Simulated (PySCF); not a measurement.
# Two-component Hartree-Fock for Hs⁹⁷⁺ (hassium, charge +97)

Start: [Ne] 3s1; 3s1/2 filled at m_j = +1/2. Calculated with PySCF 2.14 in an even-tempered Gaussian basis (17 s from 48 bohr⁻², ratio 2.4; 15 p from 63 bohr⁻², ratio 2.4; 4 d from 200 bohr⁻², ratio 2.6; 4 f from 300 bohr⁻², ratio 2.6): generalised Hartree-Fock with the X2C-1e Hamiltonian and a Gaussian nucleus; one run each with spin-orbit coupling (SO) switched off, then screened by Boettger's factors.

| spinor shell | electrons | ε, spin-free (eV) | ε, screened SO (eV) | weight of nominal j (screened SO) | rms radius, screened SO (bohr) |
| --- | --- | --- | --- | --- | --- |
| 1s1/2 | 2 | -185638.9 | -185463.1 | 1.000 | 0.0116 |
| 2s1/2 | 2 | -45682.5 | -45637.0 | 1.000 | 0.0469 |
| 2p1/2 | 2 | -37777.4 | -44732.7 | 1.000 | 0.0385 |
| 2p3/2 | 4 | -37777.4 | -35699.1 | 1.000 | 0.0498 |
| 3s1/2 | 1 | -18473.2 | -18464.6 | 1.000 | 0.115 |

```csv
quantity,spin-free,screened SO
E (hartree),-27276.28060,-27487.91137
M_J,1/2,1/2
⟨J²⟩,0.750,0.750
⟨L²⟩,0.000,0.223
⟨S²⟩,0.750,0.973
```

Each row is a mean over spinors that exchange with the open shell spreads, by up to 44.113 eV (1s1/2).

Breit and QED terms are absent; they matter most for the inner s and p1/2 levels.

Densities and radii are taken from the X2C orbitals without a picture-change correction, which distorts them close to the nucleus.

Without spin-orbit coupling the j labels of p, d and f shells carry no meaning; the spin-free column gives the mean over the occupied spinors of each nl shell.
